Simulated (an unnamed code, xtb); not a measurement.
Two isomers of C4H4Be

We compare a, `[BeH][C]#CC=C`, a singlet, with b, `[Be]1[CH]=CC=[CH]1`, a singlet. Both are isolated molecules in the gas phase, relaxed with PBE0-D3(BJ)/def2-SVP.

Quicker runs give these differences E(b) − E(a): GFN2-xTB +23.45 kcal/mol; HF/STO-3G +0.30 kcal/mol (at GFN2-xTB geometries); r2SCAN-D4/def2-SVP −0.18 kcal/mol (at GFN2-xTB geometries).

**Question.** Estimate E(b) − E(a) at the level CCSD(T)/def2-SVP + ΔMP2/def2-TZVPP.

**Answer.** Too close to call at this level: CCSD(T)/def2-SVP + ΔMP2/def2-TZVPP gives E(b) − E(a) = +0.94 kcal/mol.

The same difference at several levels:

| level | geometry | E(b) − E(a) (kcal/mol) | departure from the last row (kcal/mol) | job, with rough time for the two |
| --- | --- | --- | --- | --- |
| GFN2-xTB | GFN2-xTB | +23.45 | +22.51 | optimisation |
| HF/STO-3G | GFN2-xTB | +0.30 | −0.64 | single point, 0.32 s |
| r2SCAN-D4/def2-SVP | GFN2-xTB | −0.18 | −1.12 | single point, 4.6 s |
| PBE0-D3(BJ)/def2-SVP | PBE0-D3(BJ)/def2-SVP | −3.10 | −4.04 | optimisation, 37 s |
| HF/def2-SVP | PBE0-D3(BJ)/def2-SVP | +10.02 | +9.08 | part of the CCSD(T) run |
| MP2/def2-SVP | PBE0-D3(BJ)/def2-SVP | +6.59 | +5.65 | part of the CCSD(T) run |
| CCSD(T)/def2-SVP | PBE0-D3(BJ)/def2-SVP | +5.42 | +4.48 | single point |
| CCSD(T)/def2-SVP + ΔMP2/def2-TZVPP | PBE0-D3(BJ)/def2-SVP | +0.94 |  | single point, 28 s |

As drawn, b has 1 C–Be, 1 C=C, 1 C–H in place of 1 C≡C, 1 Be–H. Structure a has no ring, b a 5-membered ring.

The largest departure from CCSD(T)/def2-SVP + ΔMP2/def2-TZVPP is that of GFN2-xTB, 22.51 kcal/mol. The last row adds to CCSD(T) the change of the MP2 difference between the two basis sets, here −4.48 kcal/mol, a large step that makes the value less sure.

With harmonic frequencies from PBE0-D3(BJ)/def2-SVP (ideal gas, rigid rotor, one conformer each, 298.15 K, 1 atm): on the last row, ΔE + ΔZPE = +3.69, ΔH = +2.89, ΔG = +5.11 kcal/mol.

The correlated steps freeze 4 core orbitals; the last core shell of Be is correlated, in a basis made for valence electrons. Programs: unnamed code, xtb 6.7.1; the last row on 1 thread of Arm Neoverse V1 on a shared host.

Wall times with 9 atoms in the input: unnamed code (12 runs), 0.16 s to 2.1 min each. They ran on one thread of Arm Neoverse V1. Each time covers all that its run computed. The machines were shared, and the unnamed code was a development build.
